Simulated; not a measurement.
Stepwise reaction of `[SiH3][O][Zn][O][SiH3]` with hydrogen, as a gas-phase model of exchange steps in deposition or etching. ΔE in kJ/mol.

Gas-phase electronic energies from the program, PBE0-D4/def2-TZVP geometries. CCSD(T)/CBS adds triple-zeta CCSD(T) − MP2 to the extrapolated MP2 energy (def2 sets, frozen cores). This one scheme is used for every species. Functionals use def2-TZVPP. B3LYP here is the variant with VWN-RPA as its local correlation; programs differ in this. Scalar relativity is left out up to krypton. Each species was taken in one conformer, which may not be the lowest.

```
step                                                      reaction  PBE-D4  B3LYP-D4  ωB97M-V  CCSD(T)/CBS
   1  `[SiH3][O][Zn][O][SiH3]` + H₂ → `[SiH3][O][ZnH]` + `O[SiH3]`    12.8      18.2     15.1         30.4
   2                  `[SiH3][O][ZnH]` + H₂ → `[ZnH2]` + `O[SiH3]`    52.1      56.8     52.9         64.7
```

(1) By hand: ΔE of the 2 steps together at CCSD(T)/CBS.

Answers

(1) (30.4) + (64.7) = 95.1 kJ/mol, or 47.5 kJ/mol a step.

In ΔE each step is higher than the one before. All are uphill at CCSD(T)/CBS. PBE-D4 differs from CCSD(T)/CBS by -17.6 to -12.6 kJ/mol a step. Isolated molecules leave out the surface, adducts and barriers. Largest T1 diagnostic: 0.016.

Wall-clock times of runs on species here: PBE0-D4/def2-TZVP vibrational analysis (5 runs), 0.15 s to 2.7 min each. They ran on 2 to 4 threads of AMD EPYC 7R13 (where recorded), plus one NVIDIA H100 GPU for one of the runs. Some shared hosts and GPUs; development build.
